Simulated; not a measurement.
## Reading a saddle point

A first-order saddle point of ZnH3ClF2, singlet, PBE0-D4/def2-TZVP, with one imaginary mode of 934i cm⁻¹:

Zn1  (-0.795, -0.130, -0.713)
H2  (0.896, -0.232, -0.928)
Cl3  (-2.438, -0.360, -2.009)
H4  (0.375, 0.285, 1.361)
F5  (-0.750, 0.285, 1.197)
H6  (1.219, -0.049, -0.043)
F7  (1.493, 0.199, 1.135)
(Å)

Program: an electronic-structure code. Basis: def2-TZVPP and def2-QZVPP. Cores are frozen in the correlated methods. The 3s and 3p shells of Cu and Zn are frozen; filled d shells are correlated. Extrapolation: Hartree–Fock as exp(−7.88 √X), correlation as X^−2.97.

Question: Which contacts change along the imaginary mode, and what lies on either side? (A judgement: the text doesn't fix the answer.)

Answer: By the calculation: The step is ZnHCl ([Cl][ZnH]) + HF + HF → ZnClF + HF + H₂, with the molecules in contact on both sides. Shortening one way: Zn1–F5, H2–H6, H4–F7; lengthening the same way: Zn1–H2, H4–F5, H6–F7.
| pair | one side (Å) | saddle (Å) | other side (Å) |
| --- | --- | --- | --- |
| Zn1–F5 | 2.27 | 1.95 | 1.78 |
| H2–H6 | 1.50 | 0.96 | 0.76 |
| H4–F7 | 1.61 | 1.14 | 0.94 |
| Zn1–H2 | 1.56 | 1.71 | 2.26 |
| H4–F5 | 0.95 | 1.14 | 1.60 |
| H6–F7 | 0.95 | 1.24 | 2.24 |

Question: Which side is lower, and how far does the saddle lie above each? (Judge from chemistry; the value comes from the calculation.)

Answer: By the calculation: The side with Zn1–F5, H2–H6, H4–F7 short is lower by 29.8 kJ/mol; the saddle lies 75.2 kJ/mol above it and 45.4 kJ/mol above the other (CCSD(T) at an estimated basis limit (MP2 extrapolated from triple and quadruple zeta, plus CCSD(T) − MP2 in triple zeta); electronic energies).

The T1 diagnostic stays at or below 0.014.

Labels in which every atom is bracketed show which atoms are joined, not bond orders.

For scale, one of the runs: CCSD(T)/def2-TZVPP, 210 basis functions, launched by `dft run in.yaml --threads 8 --pin off --events-out ev --progress --plain --max-ram 19148MiB`. Hardware: 8 CPU threads of an Intel Xeon Platinum 8488C, shared host. Wall time 28 s; peak host memory 3 GiB.
